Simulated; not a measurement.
Reactions of CH$_{7}$ClSSi$_{2}$ (`S[SiH2][SiH2]CCl`).

Program: an electronic-structure code. Geometries: PBE0-D4/def2-TZVP. ΔE: electronic, gas phase. CBS: MP2 limit from def2 TZ/QZ plus the TZ coupled-cluster correction, frozen cores. This one scheme is used for every species. def2 core potentials past Kr. For Br, Ge, Se, Sn outer-core shells are correlated without core-valence functions, which leaves a few kJ/mol of doubt a bond. Scalar relativity is left out up to krypton. One conformer a species, not always the lowest. Close contacts that the SMILES don't draw, and that count in the energies: Cl···B 2.22 Å in `B[SiH2]CCl`; Cl···B 2.10 Å in `[BH2][SnH2][CH2]Cl`.

Order these by ΔE at CCSD(T)/CBS, lowest first. (Best estimate.)
A. `S[SiH2][SiH2]CCl` + HBr → `ClCBr` + `[SiH3][SiH2]S`
B. `S[SiH2][SiH2]CCl` + `[BH2][SnH2][OH]` → `O[SiH2][SiH2]S` + `[BH2][SnH2][CH2]Cl`
C. `S[SiH2][SiH2]CCl` + `BOC` → `CO[SiH2]S` + `B[SiH2]CCl`
D. `S[SiH2][SiH2]CCl` + `O[SiH](F)[SeH]` → `ClC[SiH2][SeH]` + `O[SiH](F)[SiH2]S`
E. `S[SiH2][SiH2]CCl` + `B[CH2][GeH3]` → `BC[SiH2]S` + `ClC[SiH2][GeH3]`
F. `S[SiH2][SiH2]CCl` + `C=[N][SnH3]` → `C=N[SiH2]S` + `ClC[SiH2][SnH3]`
G. `S[SiH2][SiH2]CCl` + `CCCl` → `CC[SiH2]S` + `ClC[SiH2]Cl`
H. `S[SiH2][SiH2]CCl` + `[BH2][GeH2][OH]` → `B[SiH2]CCl` + `[OH][GeH2][SiH2]S`

G (-153.6 kJ/mol), F (-80.3 kJ/mol), B (-65.8 kJ/mol), E (-29.8 kJ/mol), H (-6.3 kJ/mol), D (+8.6 kJ/mol), A (+55.4 kJ/mol), C (+76.5 kJ/mol).

Largest T1 diagnostic: 0.014, for `C=[N][SnH3]`.

Wall-clock times of runs on species here: PBE0-D4/def2-TZVP vibrational analysis (19 runs), 3.5 s to 4.1 min each. They ran on 2 to 4 threads of various AMD EPYC, Arm Neoverse and Intel Xeon processors (where recorded), plus one NVIDIA H100 GPU for one of the runs. Some shared hosts and GPUs; development build.
